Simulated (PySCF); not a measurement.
# NMR parameters of Cu(CO)(CF3)

Cu(CO)(CF3), C2CuF3O.

Cartesian coordinates in Å; atom numbers follow the order of the lines, from 1:
```xyz
7

Cu   -0.006   -0.012    0.661
C    -0.034   -0.006    2.503
O    -0.053    0.002    3.630
C     0.033   -0.021   -1.309
F    -0.562    1.059   -1.874
F    -0.580   -1.093   -1.869
F     1.294   -0.032   -1.811
```

GIAO calculations in PySCF on the PBE0-D3(BJ)/def2-SVP structure: isolated species, non-relativistic, equivalent atoms averaged; basis pcSseg-1 (pcSseg-2 on Cu).

Task: Give the isotropic shieldings (ppm) with B3LYP, PBE, PBE0.

Result: 
```tsv
atoms	environment	B3LYP	PBE	PBE0
Cu1	Cu bonded to 2 C	884	634	928
F5/F6/F7	fluorine bonded to C	222.6	204.5	228.7
O3	oxygen bonded to C	-44.3	-25.3	-44.6
C2	carbon bonded to Cu, O	7.3	19.2	10.2
C4	carbon bonded to Cu, 3 F	31.7	31.6	40.0
HOMO–LUMO gap (eV)	–	4.02	2.30	4.45
```

Task: And the chemical shifts, against references computed in the same way?

Result: 
```tsv
atoms	nucleus, reference	B3LYP	PBE	PBE0
F5/F6/F7	¹⁹F, CFCl3	-50.7	-59.8	-51.5
O3	¹⁷O, H2O	378.3	359.9	379.1
C2	¹³C, TMS	171.9	160.8	174.2
C4	¹³C, TMS	147.6	148.4	144.4
```

Task: Which part of the shielding of Cu1 depends on the functional?

Result: Diamagnetic: B3LYP 2405, PBE 2404, PBE0 2405 ppm; paramagnetic: B3LYP -1522, PBE -1770, PBE0 -1477 ppm. The diamagnetic part, set mainly by inner electrons, hardly moves; the paramagnetic part goes with low-lying magnetically allowed excitations and carries the spread.

Task: What couplings does PBE/pcJ-1 (pcSseg-1 on Cu) give?

Result: ¹J(C4,F5) = -448.2, ¹J(C2,O3) = 23.2, ²J(C2,C4) = 41.9, ²J(F5,F6) = 12.2, ³J(C2,F5) = 6.7, ³J(O3,C4) = -2.3 Hz (averaged over equivalent pairs; isotopes ¹³C, ¹⁹F, ¹⁷O).

Unscaled 19F shifts against computed CFCl3 carry errors that often reach 10 to 50 ppm. Unscaled 17O shifts of doubly bonded oxygen tend to come out too high, by tens of ppm or more. Experimental scales use liquid or dissolved standards, which lie at an offset from isolated H2O (liquid H2O: subtract about 36 ppm).

Wall-clock times with 7 atoms in the input: B3LYP/pcSseg-1 Cu:pcSseg-2 NMR shielding, 36 s; PBE/pcSseg-1 Cu:pcSseg-2 NMR shielding, 47 s; PBE0/pcSseg-1 Cu:pcSseg-2 NMR shielding, 52 s; PBE/pcJ-1 Cu:pcSseg-1 indirect spin-spin coupling, 58 s. They ran on one thread of Arm Neoverse N1. Each time covers all that its run computed. The hosts were shared with other jobs, which can slow a run.
